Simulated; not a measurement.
Consider the formal exchange of groups at the Si–C bond: `[SiH3]BOC[SiH3]` + `C=C([SiH3])S` → `C=C(S)[SiH2][SiH3]` + `COB[SiH3]`.

Isolated molecules relaxed with PBE0-D4/def2-TZVP; ΔE leaves out vibrations. CBS: MP2 limit from def2 TZ/QZ plus the TZ coupled-cluster correction, frozen cores. DFT in def2-TZVPP. Each species was taken in one conformer, which may not be the lowest.

```json
{"species": "`[SiH3]BOC[SiH3]`", "r2SCAN-D4 energy (Eh)": "-722.51403"}
{"species": "`C=C([SiH3])S`", "r2SCAN-D4 energy (Eh)": "-767.42328"}
{"species": "`C=C(S)[SiH2][SiH3]`", "r2SCAN-D4 energy (Eh)": "-1058.10241"}
{"species": "`COB[SiH3]`", "r2SCAN-D4 energy (Eh)": "-431.84647"}
```

Work out ΔE.

ΔE = (-1058.10241) + (-431.84647) − (-722.51403) − (-767.42328) = -0.01157 Eh = -7.3 kcal/mol. CCSD(T)/CBS gives -6.4 kcal/mol.

Largest T1 diagnostic among the species: 0.015.

Wall-clock times of runs on species here: CCSD(T)/def2-TZVPP single point (4 runs), 1.9 to 18 min each. They ran on 2 to 4 threads of various Arm Neoverse and Intel Xeon processors. Shared hosts; development build.
